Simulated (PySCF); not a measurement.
# Telling isomers of C$_{4}$H$_{5}$BF$_{2}$ apart by NMR

Calculated, not measured (PySCF 2.14.0 with density-fitted response routines): shieldings: GIAO PBE0/pcSseg-1, PBE0-D3(BJ)/def2-SVP geometry, spin–spin couplings from B3LYP/pcJ-1 (spin–dipole term left out of most H,H and C,H couplings). In vacuum, single conformer, non-relativistic, fast rotation and ring inversion assumed for equivalent nuclei.

Scale: 1H (σ = 31.27 ppm) and 13C (σ = 184.41 ppm) against TMS (reference shieldings calculated alike). Multiplet labels drop J under 1 Hz and among equivalent protons, and merge close values. Unscaled 3J(H,H) run several per cent high. Vicinal couplings that depend on rotamer populations or ring flexing (ring, CH–CH, X–H and H–F types) are those of the one conformer. Carbons bonded to boron are broad in practice. Shifts are as computed. Against solution values, carbons near 30 ppm lie about +2 ppm off and those near 130 ppm about +5 ppm. Of 1309 compounds with measured shifts, 239 miss one by over three times the rms of a fit or turn the order of signals round; such compounds aren't used in these exercises.

(1) Tabulate the signals of `C=C/C=C\B(F)F`, `CC#CCB(F)F` and their relative energies.

(2) What is the quickest way to tell C=C/C=C\B(F)F from CC#CCB(F)F?

Results:

(1) 
```json
{"SMILES": "C=C/C=C\\B(F)F", "carbon types": "3×CH 1×CH2", "δC": "168.9, 144.6, 136.2, 121.3", "δH": "7.56 (m, 1H), 7.12 (m, 1H), 5.91 (dq, 1H), 5.79 (m, 1H), 5.49 (dtq, 1H)", "E rel. (kcal/mol)": "0.0"}
{"SMILES": "CC#CCB(F)F", "carbon types": "2×C 1×CH2 1×CH3", "δC": "81.8, 76.7, 4.8, 4.7", "δH": "1.91 (qt, 2H), 1.84 (t, 3H)", "E rel. (kcal/mol)": "13.5"}
```

Energies are electronic energies at PBE0/pcSseg-1 on these geometries, without zero-point or thermal terms, each for the one conformer computed, which needn't be the lowest.

(2) Both give the same number of carbon signals, but DEPT or the intensities differ. The first has an alkene CH at 168.9 ppm, the second an alkyne carbon (C) at 81.8 ppm. In the proton spectra the most deshielded non-exchanging signals are 7.56 (m, 1H) and 1.91 (qt, J = 3.9, 2.6 Hz, 2H).

Wall-clock times with 12 atoms in the input: PBE0/pcSseg-1 NMR shielding (2 runs), 9.7 to 12 s each; B3LYP/pcJ-1 indirect spin-spin coupling (2 runs), 28 to 45 s each. They ran on one thread of Arm Neoverse V2 (where recorded). This isn't a like-for-like benchmark. Some hosts were shared with other jobs.
